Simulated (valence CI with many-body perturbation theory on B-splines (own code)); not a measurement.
# E1 transitions of Ts¹⁰³⁺

Level of theory: configuration interaction combined with many-body perturbation theory (CI+MBPT): four valence electrons over a frozen Dirac-Fock core [Ne], radial functions for each j: 11 s, 11 p, 9 d, 7 f, 5 g, 2 h, 1 i, with the one-electron correlation potential Σ1, the two-electron term Σ2, the three-electron term Σ3, Breit, model QED; selected CI, second order for the rest (own B-spline code, finite nucleus).

The last digits are not significant, and no measured levels were compared; by estimate large intervals hold to a few tenths of a per cent, small ones and those within an open d or f shell to about a per cent. The start configuration was taken from a lighter ion of the sequence.

Lines 51 to 100 of 234 in falling wavelength, among levels below 9509.9 eV, chosen from the strongest by gf and those to the six lowest levels. Wavelengths and rates use the calculated energies. Electric multipoles are in the length gauge, E1 and E2 with the static RPA response of the core. Weak lines are less certain than strong ones. Lines between different terms over intervals too small for the method are left out, as are lines whose strength nearly cancels. The highest levels of a list are the least certain.

Levels are named by their leading jj configuration (3d3/2^4 stands for four electrons in 3d with j = 3/2), which in mixed levels can hold well under half, so a name can repeat and another be missing. Letters in brackets count levels of one name in rising energy.

| λ vac (nm) | Upper | Lower | A (s⁻¹) | S (a.u.) |
| --- | --- | --- | --- | --- |
| 1.139 | (3s^2 3p1/2 3d5/2) J=3 | (3s^2 3p1/2 3p3/2) J=2 | 4.29e+12 | 2.19e-02 |
| 1.135 | (3s 3p1/2 3p3/2 3d5/2) J=2 [d] | (3s 3p1/2 3p3/2^2) J=1 [b] | 5.17e+12 | 1.87e-02 |
| 1.135 | (3s^2 3p3/2 3d5/2) J=1 | (3s^2 3p3/2^2) J=0 | 4.58e+12 | 9.90e-03 |
| 1.134 | (3s^2 3d3/2 3d5/2) J=2 | (3s^2 3p3/2 3d3/2) J=1 | 3.08e+12 | 1.11e-02 |
| 1.134 | (3s^2 3d3/2 3d5/2) J=2 | (3s^2 3p3/2 3d3/2) J=2 | 1.74e+12 | 6.24e-03 |
| 1.133 | (3s 3p1/2 3p3/2 3d5/2) J=4 [b] | (3s 3p1/2 3p3/2^2) J=3 | 3.25e+12 | 2.10e-02 |
| 1.131 | (3s^2 3p1/2 3d5/2) J=2 | (3s^2 3p1/2 3p3/2) J=1 | 4.33e+12 | 1.55e-02 |
| 1.131 | (3s^2 3d3/2 3d5/2) J=3 | (3s^2 3p3/2 3d3/2) J=3 | 6.55e+11 | 3.28e-03 |
| 1.130 | (3s 3p1/2 3p3/2 3d5/2) J=2 [c] | (3s 3p1/2 3p3/2^2) J=1 [a] | 4.54e+12 | 1.62e-02 |
| 1.130 | (3s 3p1/2^2 3d5/2) J=3 | (3s 3p1/2^2 3p3/2) J=2 | 4.15e+12 | 2.07e-02 |
| 1.129 | (3s 3p1/2 3p3/2 3d5/2) J=1 [c] | (3s 3p1/2 3p3/2^2) J=1 [a] | 3.17e+12 | 6.76e-03 |
| 1.126 | (3s 3p1/2 3p3/2 3d5/2) J=2 [b] | (3s 3p1/2 3p3/2^2) J=3 | 8.42e+11 | 2.96e-03 |
| 1.125 | (3s 3p1/2 3p3/2 3d5/2) J=3 [a] | (3s 3p1/2 3p3/2^2) J=2 [a] | 6.18e+12 | 3.04e-02 |
| 1.125 | (3s^2 3d3/2 3d5/2) J=1 | (3s^2 3p3/2 3d3/2) J=0 | 2.38e+12 | 5.02e-03 |
| 1.125 | (3s 3p1/2 3p3/2 3d5/2) J=2 [c] | (3s 3p1/2 3p3/2^2) J=2 [b] | 1.42e+12 | 5.01e-03 |
| 1.124 | (3s^2 3d3/2 3d5/2) J=1 | (3s^2 3p3/2 3d3/2) J=1 | 2.17e+12 | 4.56e-03 |
| 1.123 | (3s 3p1/2 3p3/2 3d5/2) J=3 [d] | (3s 3p1/2 3p3/2^2) J=2 [b] | 5.37e+12 | 2.63e-02 |
| 1.123 | (3s 3p1/2 3p3/2 3d5/2) J=1 [b] | (3s 3p1/2 3p3/2^2) J=0 | 2.65e+12 | 5.56e-03 |
| 1.120 | (3s^2 3p3/2 3d5/2) J=3 | (3s^2 3p3/2^2) J=2 | 7.82e+12 | 3.79e-02 |
| 1.116 | (3s^2 3d3/2 3d5/2) J=4 | (3s^2 3p3/2 3d3/2) J=3 | 4.45e+12 | 2.75e-02 |
| 1.113 | (3s 3p1/2 3p3/2 3d5/2) J=4 [c] | (3s 3p1/2 3p3/2^2) J=3 | 3.61e+12 | 2.21e-02 |
| 1.107 | (3s 3p1/2 3p3/2 3d5/2) J=3 [b] | (3s 3p1/2 3p3/2^2) J=2 [a] | 4.24e+11 | 1.99e-03 |
| 1.101 | (3s 3p1/2^2 3d5/2) J=2 | (3s 3p1/2^2 3p3/2) J=2 | 5.63e+11 | 1.85e-03 |
| 1.081 | (3s 3p1/2 3p3/2 3d5/2) J=3 [c] | (3s 3p1/2 3p3/2^2) J=2 [a] | 6.92e+11 | 3.02e-03 |
| 0.3534 | (3s^2 3p3/2^2) J=2 | (3s^2 3p1/2 3d3/2) J=2 | 3.68e+10 | 4.01e-06 |
| 0.3513 | (3s^2 3p3/2^2) J=2 | (3s 3p1/2^2 3p3/2) J=1 | 4.28e+11 | 4.57e-05 |
| 0.3477 | (3s^2 3p3/2^2) J=0 | (3s 3p1/2^2 3p3/2) J=1 | 4.71e+11 | 9.77e-06 |
| 0.3472 | (3s^2 3p3/2^2) J=2 | (3s 3p1/2^2 3p3/2) J=2 | 1.80e+11 | 1.86e-05 |
| 0.2984 | (3s 3p1/2 3p3/2 3d3/2) J=2 [a] | (3s^2 3p1/2 3d3/2) J=2 | 5.55e+12 | 3.64e-04 |
| 0.2978 | (3s 3p1/2 3p3/2^2) J=2 [a] | (3s^2 3p1/2 3p3/2) J=2 | 3.54e+11 | 2.31e-05 |
| 0.2976 | (3s 3p1/2 3p3/2 3d5/2) J=2 [a] | (3s^2 3p1/2 3d5/2) J=2 | 3.30e+13 | 2.14e-03 |
| 0.2974 | (3s 3p1/2 3p3/2 3d3/2) J=1 [a] | (3s^2 3p1/2 3d3/2) J=2 | 3.73e+12 | 1.45e-04 |
| 0.2969 | (3s 3p1/2 3p3/2 3d3/2) J=2 [a] | (3s 3p1/2^2 3p3/2) J=1 | 1.01e+13 | 6.55e-04 |
| 0.2969 | (3s 3p1/2 3p3/2^2) J=2 [a] | (3s^2 3p1/2 3p3/2) J=1 | 5.80e+13 | 3.75e-03 |
| 0.2967 | (3s 3p1/2 3p3/2 3d3/2) J=3 [a] | (3s^2 3p1/2 3d3/2) J=2 | 4.90e+12 | 4.42e-04 |
| 0.2966 | (3s 3p1/2 3p3/2 3d3/2) J=2 [c] | (3s^2 3p1/2 3d3/2) J=1 | 2.46e+13 | 1.59e-03 |
| 0.2962 | (3s 3p1/2 3p3/2 3d3/2) J=0 [a] | (3s 3p1/2^2 3p3/2) J=1 | 4.17e+12 | 5.34e-05 |
| 0.2959 | (3s 3p1/2 3p3/2 3d3/2) J=1 [a] | (3s 3p1/2^2 3p3/2) J=1 | 1.99e+10 | 7.64e-07 |
| 0.2956 | (3s 3p1/2 3p3/2 3d5/2) J=3 [b] | (3s^2 3p1/2 3d5/2) J=3 | 3.14e+13 | 2.80e-03 |
| 0.2953 | (3s 3p1/2 3p3/2^2) J=3 | (3s^2 3p1/2 3p3/2) J=2 | 4.35e+13 | 3.87e-03 |
| 0.2951 | (3s 3p1/2 3d3/2^2) J=2 [a] | (3s 3p1/2^2 3d3/2) J=2 | 1.51e+13 | 9.55e-04 |
| 0.2949 | (3p1/2^2 3p3/2^2) J=2 | (3s^2 3p1/2 3d3/2) J=2 | 5.70e+12 | 3.61e-04 |
| 0.2949 | (3s 3p1/2 3p3/2 3d5/2) J=4 [b] | (3s^2 3p1/2 3d5/2) J=3 | 1.65e+13 | 1.88e-03 |
| 0.2944 | (3s 3p1/2 3p3/2 3d5/2) J=2 [b] | (3s^2 3p1/2 3d5/2) J=3 | 3.57e+13 | 2.25e-03 |
| 0.2940 | (3s 3p1/2 3p3/2 3d3/2) J=2 [a] | (3s 3p1/2^2 3p3/2) J=2 | 2.21e+12 | 1.39e-04 |
| 0.2937 | (3s 3p1/2 3p3/2 3d3/2) J=2 [d] | (3s^2 3p1/2 3d3/2) J=1 | 1.68e+14 | 1.05e-02 |
| 0.2937 | (3s 3p1/2 3p3/2 3d5/2) J=3 [c] | (3s^2 3p1/2 3d5/2) J=3 | 8.14e+12 | 7.12e-04 |
| 0.2936 | (3s 3p1/2 3p3/2 3d5/2) J=4 [c] | (3s^2 3p1/2 3d5/2) J=3 | 1.11e+14 | 1.25e-02 |
| 0.2935 | (3p1/2^2 3p3/2^2) J=2 | (3s 3p1/2^2 3p3/2) J=1 | 8.02e+13 | 5.00e-03 |
| 0.2933 | (3s 3p1/2 3p3/2^2) J=0 | (3s^2 3p1/2 3p3/2) J=1 | 7.47e+13 | 9.30e-04 |

Time and hardware: the calculation behind this took 3.1 min of wall time on one thread of Arm Neoverse V2. The host was shared with other jobs, which can slow a run.
